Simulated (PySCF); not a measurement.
C3H10GaNO (SMILES C[O][GaH][N](C)C), singlet, geometry from GFN2-xTB (such geometries of metal compounds can be far from the true shape). Base run: PySCF with DF-CAMB3LYP/def2-SV(P).

Input for PySCF:
```python
from pyscf import gto, scf, dft

mol = gto.Mole()
mol.atom = '''
    Ga   -0.46327507    0.04042109   -0.48425768
    H    -1.64808400    0.50630354   -1.31896140
    O     0.24175836   -1.33786549   -1.20830185
    C     1.11339243   -2.42743088   -1.42379130
    H     1.04383784   -3.14714951   -0.60448515
    H     0.82621987   -2.92212966   -2.35534558
    H     2.14827355   -2.08688384   -1.50824546
    N     0.00360073    0.94393294    1.05508688
    C     1.10225788    0.61061962    1.93664940
    C    -0.75846324    2.10299042    1.46657406
    H     1.82616372    1.43347787    2.00186009
    H     0.74649060    0.38820389    2.95118430
    H     1.61484928   -0.27366948    1.54610734
    H    -1.20791445    1.95379983    2.45607622
    H    -0.12929394    3.00077958    1.50674049
    H    -1.56140980    2.27253207    0.74127112
'''
mol.basis = 'def2-sv(p)'
mol.verbose = 4
mol.max_memory = 1800
mol.build()

mf = dft.RKS(mol)
mf.xc = 'camb3lyp'
mf = mf.density_fit(auxbasis='def2-universal-jkfit')
mf.kernel()
```

All variants below ran on the same shared machine, one core each. Differences are taken from the largest basis of the def2 family in the series, which isn't the basis-set limit (def2-TZVPP: -2175.270916 Eh). The cheapest run took roughly 21 core-seconds.

```
setting     basis functions  cost, times the cheapest (rough)  difference in total energy (mEh)
----------  ---------------  --------------------------------  --------------------------------
def2-SV(P)              122                                 1                            564.07
def2-SVP                152                                 1                            542.63
def2-TZVP               263                                 2                              3.89
def2-TZVPP              343                                 3                         reference
```

Times come from a shared machine, hold the start-up and are rough. Total energies converge more slowly with the basis than energy differences do.
